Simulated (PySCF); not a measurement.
Spectra and structures to be paired. Theory: TDDFT CAM-B3LYP/def2-SVPD, vertical, gas phase, core orbitals frozen in the response in PySCF. Geometries: PBE0-D3(BJ)/def2-SVP; one conformer of each isolated species. Triplets are in the Tamm–Dancoff approximation. Ions are computed without counter-ions or solvent.

A. `CO/C=C/c1ccccc1`
B. `C[NH+]1CCCC1`
C. `C[PH](C)=S`
D. `[SiH3]NC1CC1`
E. `C=C(C(F)(F)F)S(C)(=O)=O`

Lowest singlet levels (six at most, fewer where fewer were computed) with oscillator strengths:

1. 5.72 eV (f 0.001); 5.90 eV (f 0.028); 6.09 eV (f 0.061); 6.10 eV (f 0.045); 6.33 eV (f 0.018); 6.54 eV (f 0.047)
2. 8.78 eV (f 0.001); 9.58 eV (f 0.015); 9.62 eV (f 0.005); 9.99 eV (f 0.004); 10.16 eV (f 0.012); 10.27 eV (f 0.003); T1 8.58 eV
3. 6.07 eV (f 0.006); 6.63 eV (f 0.009); 7.09 eV (f 0.016); 7.38 eV (f 0.014); 7.48 eV (f 0.327); 8.28 eV (f 0.007); T1 4.31 eV
4. 6.22 eV (f 0.009); 7.14 eV (f 0.013); 7.31 eV (f 0.007); 7.36 eV (f 0.009); 7.46 eV (f 0.043); 7.72 eV (f 0.037); T1 5.93 eV
5. 4.77 eV (f 0.286); 5.06 eV (f 0.217); 5.96 eV (f 0.011); 6.16 eV (f 0.189); 6.19 eV (f 0.015); 6.50 eV (f 0.389); T1 3.14 eV

Question: Which spectrum belongs to which structure?

Answer: 1 = C, 2 = B, 3 = E, 4 = D, 5 = A.
- A: S1 at 4.77 eV, HOMO→LUMO (74%), HOMO→LUMO+1 (16%); Löwdin shares by element: HOMO carbon 46% or more, oxygen 13% (atoms not listed hold the other 41%); LUMO carbon 53% or more (atoms not listed hold the other 47%); HOMO -7.14 and LUMO 0.27 eV.
- B: S1 at 8.78 eV, HOMO→LUMO (92%); Löwdin shares by element: HOMO carbon 43% or more, hydrogen 20% or more (atoms not listed hold the other 37%); LUMO hydrogen 25% or more, carbon 18% or more, nitrogen 11% (atoms not listed hold the other 47%); HOMO -15.28 and LUMO -3.46 eV.
- C: S1 at 5.72 eV, HOMO→LUMO (56%), HOMO→LUMO+1 (35%); Löwdin shares by element: HOMO (one of a set within 0.03 eV) sulfur 76%, phosphorus 14%, carbon 8%; LUMO carbon 33%, sulfur 15%, hydrogen 9% or more (atoms not listed hold the other 43%); HOMO -7.77 and LUMO 0.93 eV; point group Cs.
- D: S1 at 6.22 eV, HOMO→LUMO (80%), HOMO→LUMO+1 (12%); Löwdin shares by element: HOMO nitrogen 51%, carbon 17% or more, silicon 9% (atoms not listed hold the other 23%); LUMO silicon 38%, hydrogen 19% or more, carbon 7% or more (atoms not listed hold the other 37%); HOMO -8.25 and LUMO 1.27 eV.
- E: S1 at 6.07 eV, HOMO→LUMO (92%); Löwdin shares by element: HOMO oxygen 57%, carbon 12% or more, sulfur 10% (atoms not listed hold the other 20%); LUMO carbon 68% or more, hydrogen 12% or more (atoms not listed hold the other 20%); HOMO -10.30 and LUMO -0.81 eV.

Run times: 5 timed runs behind this (TDDFT CAM-B3LYP/def2-SVPD; inputs of 11 to 20 atoms) took 16 s to 7.6 min of wall time each (median 4.5 min), on one thread of Arm Neoverse N1 or Arm Neoverse V1 (where recorded). Some hosts were shared with other jobs, which can slow a run.
